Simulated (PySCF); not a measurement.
Species: C5H7FOSi.
Numbering: `[CH:1]#[C:2][Si@@H:3]([CH3:4])[C@H:5]([F:6])[CH:7]=[O:8]` (hydrogens: H9 on C1; H10 on Si3; H11, H12, H13 on C4; H14 on C5; H15 on C7)

Level of theory: TDDFT PBE0/def2-SVPD, vertical, gas phase, core orbitals frozen in the response in PySCF 2.14.0, density-fitted response routines. One conformer (not necessarily the lowest) at the GFN2-xTB geometry, without solvent, vibrations or thermal averaging. Torsions of this conformer, `[CH:1]#[C:2][Si@@H:3]([CH3:4])[C@H:5]([F:6])[CH:7]=[O:8]`: C2–Si3–C5–F6 69°, Si3–C5–C7–O8 -73°.

Kohn–Sham orbitals with the atoms that hold most of them (Löwdin shares over 4%, at most four atoms; ? is withheld):

```tsv
orbital	ε (eV)	atoms
LUMO+2	-0.19	C1 28%, C2 26%, Si3 16%, C4 6%
LUMO+1	-0.42	C1 27%, C2 25%, Si3 16%, C5 8%
LUMO	-1.25	?
HOMO	?	O8 50%, C7 14%, C5 12%, H15 8%
HOMO-1	-8.47	?
HOMO-2	-8.56	C2 39%, C1 38%, Si3 7%
HOMO-3	-9.26	C2 19%, F6 16%, C1 15%, C5 13%
```

Question: Which atoms hold the LUMO, and with what shares?

Answer: C7 (bonded to C, O and H) 36%; O8 (bonded to C) 30%; C5 (bonded to C, F, Si and H) 9%; Si3 (bonded to 3 C and H) 8%. By element: carbon 45% or more, oxygen 30%, silicon 8%.

Question: Give the leading atoms of the HOMO-1.

Answer: C1 (bonded to C and H) 28%; C2 (bonded to C and Si) 28%; O8 (bonded to C) 10%; C5 (bonded to C, F, Si and H) 9%. By element: carbon 65% or more, oxygen 10%.

Question: What is the HOMO energy, and the HOMO–LUMO gap?

Answer: ε(HOMO) = -7.67 eV; the gap is 6.42 eV (0.2359 hartree).

Question: The HOMO–LUMO gap is 6.42 eV. Where does the response calculation put the lowest singlet, and from which orbitals?

Answer: S1 is at 4.24 eV (f = 0.0025), 2.18 eV below the gap, made of HOMO→LUMO (91%). 

S1 has the pattern of n→π* at C=O.

Next come S2 at 5.96 eV (f 0.018), HOMO-1→LUMO (41%), HOMO-2→LUMO (18%), HOMO-2→LUMO+1 (9%); S3 at 6.13 eV (f 0.011), HOMO-2→LUMO+1 (40%), HOMO-1→LUMO (38%), HOMO-2→LUMO (13%); S4 at 6.16 eV (f 0.012), HOMO→LUMO+1 (50%), HOMO-1→LUMO+1 (14%), HOMO-1→LUMO+2 (12%); S5 at 6.32 eV (f 0.0082), HOMO-2→LUMO (42%), HOMO→LUMO+1 (35%), HOMO-1→LUMO+1 (9%).

Löwdin shares depend on the basis, the more so with diffuse functions.

The run took 52 s of wall time (with the writing of density and orbital grids) on one thread of an Arm Neoverse V1, shared host, and the process peaked at 1.0 GiB of memory.
